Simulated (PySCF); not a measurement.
Al(H)2(OH)(MeCN) (C2H6AlNO), SMILES CC#N.[AlH2][OH] (of its parts, which are bonded in the computed structure), neutral, multiplicity 1. Atoms are numbered in the order given.

```xyz
11

Al    -1.5759     0.3560    -0.0274
H     -2.1479    -0.7748     0.9613
H     -1.9553     0.3514    -1.5980
O     -1.2950     1.8953     0.7517
H     -1.2457     2.6941     0.2041
C      2.7180    -1.4824    -0.2745
C      1.3953    -0.8910    -0.2313
N      0.3319    -0.4159    -0.1909
H      3.4491    -0.8064     0.2119
H      3.0272    -1.6505    -1.3253
H      2.7163    -2.4531     0.2604
```

Coordinates come from a PBE-D3(BJ)/def2-SVP optimisation. The structure was generated by enumeration; whether it is a known compound was not checked.

Level of theory: PBE0/pcSseg-1 run with PySCF.

GIAO shieldings, no solvent; atoms listed in one row are averaged. δ = σ(ref) − σ: ¹H against TMS (σ = 31.56 ppm); ¹⁷O against H2O (σ = 334.2 ppm); ¹³C against TMS (σ = 186.3 ppm); ¹⁵N against NH3 (σ = 267.4 ppm), references at their B3LYP-D3(BJ)/def2-TZVP geometries, non-relativistic.

Computed chemical shifts:
```tsv
nucleus	atoms	count	δ (ppm)
¹H	H3	1	4.36
¹H	H2	1	4.28
¹H	H9, H10, H11	3	2.83
¹H	H5	1	0.91
¹⁷O	O4	1	22.6
¹³C	C7	1	128.8
¹³C	C6	1	5.5
¹⁵N	N8	1	254.9
```
